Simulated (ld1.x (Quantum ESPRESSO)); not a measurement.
Logarithmic derivatives: Cs (Z = 55), PAW

ld1.x (Quantum ESPRESSO) 7.5 input, shortened:

```
&input
   title='Cs', zed=55., rel=1, dft='PBE', iswitch=3,
   config='[Xe] 5d1 6s0 6p0'
 /
 &inputp
   pseudotype=3, lpaw=.true., tm=.true., lloc=-1, rcloc=3.00,
   nlcc=.false.,
   which_augfun='BESSEL', rmatch_augfun=2.40
 /
6
6S  1  0   0.00   0.00  3.30  4.05  0.0
6S  1  0   0.00   0.40  3.30  4.05  0.0
6P  2  1   0.00   0.00  3.30  3.85  0.0
6P  2  1   0.00   2.05  3.30  3.85  0.0
5D  3  2   1.00   0.00  4.00  4.98  0.0
5D  3  2   0.00   1.25  4.00  4.98  0.0
 &test
   configts(1)='5d1 6s0 6p0'
 /
```

The phase is arctan(r·u′/u) with u = r·R(r), unwrapped; energies in Ry, scanned from -2 to 5 Ry. A pole is an energy at which the radial function vanishes at the test radius. The pseudo phase is shifted by a multiple of π to meet the all-electron one at the reference energy, and phase errors are pseudo minus all-electron; the curves can meet again beyond the range given. Levels narrower than the energy grid can be missing from the lists of poles. Where the grid stepped over a known ghost or core level, its pole and its step of π were put in at the level’s energy.

```tsv
channel	radius (bohr)	reference energy (Ry)	poles, all-electron	poles, pseudo	unbroken range about the reference energy with phases within 0.05 rad	phase error 1 Ry above the reference energy (rad)
s	5.40	-0.16	-1.98, 0.25, 2.27	0.25, 2.50	-2.0 to 0.0	+0.012
d	5.40	-0.04	0.14, 1.53, 3.88	0.14, 1.53, 3.61	below 0.6	-0.004
```

The ghost test of this file was not conclusive. Its overlap operator is not positive definite in a basis up to 400 Ry (lowest eigenvalue s -0.12, p -0.61), so the file is unfit for use: the generalised eigenproblem breaks down once the basis is large enough, and its test numbers describe a broken file.

Phases in the s channel:

```
E (Ry)  all-electron  pseudo
 -2.00         4.566   1.430
 -1.52         1.405   1.405
 -1.04         1.358   1.358
 -0.56         1.217   1.216
 -0.08        -1.060  -1.046
  0.40        -1.643  -1.644
  0.88        -1.950  -1.933
  1.36        -4.321  -4.226
  1.84        -4.633  -4.605
  2.32        -4.720  -4.692
  2.80        -4.790  -4.744
  3.28        -4.940  -4.798
  3.76        -7.145  -4.902
  4.24        -7.725  -5.623
  4.72        -7.808  -7.593
```

Cost: the calculation behind this needed 0.98 s of wall time on one thread (processor not recorded).
